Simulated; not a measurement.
C₄H₈N₂Pd⁺, that is trans-PdH2(CNMe)2 with one electron fewer. Total charge 1; doublet. Geometry PBE-D4/def2-SVP, that of the neutral singlet; atoms count from 1.

```xyz
15

Pd    0.0005    0.0005   -0.0004
H    -1.5125   -0.1142    0.6341
C     0.6942    0.4649    1.7363
N     1.1201    0.7495    2.8021
C     1.6290    1.0843    4.0704
H     1.1083    0.5085    4.8633
H     1.4794    2.1655    4.2695
H     2.7154    0.8647    4.1272
H     1.5136    0.1153   -0.6348
C    -0.6932   -0.4641   -1.7369
N    -1.1193   -0.7492   -2.8026
C    -1.6291   -1.0847   -4.0702
H    -1.5614   -2.1802   -4.2321
H    -1.0511   -0.5772   -4.8702
H    -2.6939   -0.7837   -4.1558
```

In the def2 sets Pd takes a core potential; there is no spin–orbit coupling.

(1) Estimate the Mulliken populations from the PBE0/def2-TZVP orbitals of the program.

(2) Where does the spin sit?

(3) And the Mayer bond orders between bonded heavy atoms (over 0.3)?

## Answers

(1) 
```json
{"atom": "Pd1", "charge (e)": "-0.09", "spin (α − β)": "-0.07", "d electrons": "8.78"}
{"atom": "H2", "charge (e)": "0.15", "spin (α − β)": "0.52", "d electrons": "–"}
{"atom": "C3", "charge (e)": "0.00", "spin (α − β)": "-0.04", "d electrons": "–"}
{"atom": "N4", "charge (e)": "0.08", "spin (α − β)": "0.05", "d electrons": "–"}
{"atom": "C5", "charge (e)": "-0.28", "spin (α − β)": "0.00", "d electrons": "–"}
{"atom": "H6", "charge (e)": "0.20", "spin (α − β)": "0.00", "d electrons": "–"}
{"atom": "H7", "charge (e)": "0.20", "spin (α − β)": "0.00", "d electrons": "–"}
{"atom": "H8", "charge (e)": "0.20", "spin (α − β)": "0.00", "d electrons": "–"}
{"atom": "H9", "charge (e)": "0.15", "spin (α − β)": "0.52", "d electrons": "–"}
{"atom": "C10", "charge (e)": "0.00", "spin (α − β)": "-0.04", "d electrons": "–"}
{"atom": "N11", "charge (e)": "0.08", "spin (α − β)": "0.05", "d electrons": "–"}
{"atom": "C12", "charge (e)": "-0.28", "spin (α − β)": "0.00", "d electrons": "–"}
{"atom": "H13", "charge (e)": "0.20", "spin (α − β)": "0.00", "d electrons": "–"}
{"atom": "H14", "charge (e)": "0.20", "spin (α − β)": "0.00", "d electrons": "–"}
{"atom": "H15", "charge (e)": "0.20", "spin (α − β)": "0.00", "d electrons": "–"}
```
Mulliken values and Mayer orders depend strongly on the basis.

(2) Summed by element: Pd -0.07, H 1.05, C -0.08, N 0.10, of 1 unpaired in all. Largest on single atoms: H9 0.52, H2 0.52, Pd1 -0.07.

(3) Pd1–C3 0.76 (1.93 Å); Pd1–C10 0.76 (1.93 Å); C3–N4 2.51 (1.18 Å); N4–C5 0.91 (1.41 Å); C10–N11 2.51 (1.18 Å); N11–C12 0.91 (1.41 Å).
